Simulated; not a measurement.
Values are calculated unless marked as measured or tabulated.
All-electron atom: Nb3+ in [Ar] 3d10 4p6 4d2 5s2 (not the ground configuration).

Level of theory: Dirac Kohn-Sham, SOGGA, spin-unpolarised, spherical densities, point nucleus; open shells fill j = l - 1/2 first (a radial shooting solver on a logarithmic mesh with Libxc functionals).

Energy parts (eV):
| part | energy |
|---|---|
| total | -103704.363 |
| kinetic | 107346.591 |
| electron-nucleus | -248778.766 |
| Hartree | 40848.321 |
| exchange-correlation | -3120.510 |

Orbitals (lengths in bohr, moments of r in powers of bohr; <r^-3> diverges for s and p1/2):
orbital,occ.,eigenvalue (eV),<r^4>,<r^-3>
1s1/2,2,-18838.99,7.999e-06,-
2s1/2,2,-2678.061,0.001493,-
2p1/2,2,-2462.367,0.0009960,-
2p3/2,4,-2366.664,0.001109,2209
3s1/2,2,-487.8844,0.07850,-
3p1/2,2,-406.6483,0.08203,-
3p3/2,4,-391.1011,0.08977,363.5
3d3/2,4,-247.5290,0.09638,52.40
3d5/2,6,-244.6273,0.09923,50.07
4p1/2,2,-78.3342,4.164,-
4p3/2,4,-75.8950,4.512,57.32
4d3/2,2,-40.0985,12.48,5.623
4d5/2,0,-39.7924,12.78,5.375
5s1/2,2,-29.9049,80.06,-

The highest occupied level is 5s1/2 at -29.905 eV. The configuration is held as typed, so some empty levels lie below it. The density falls to 0.001 e/bohr^3 at r = 4.04 bohr.

Time and hardware: the calculation behind this took 0.11 s of wall time on one thread (processor not recorded).
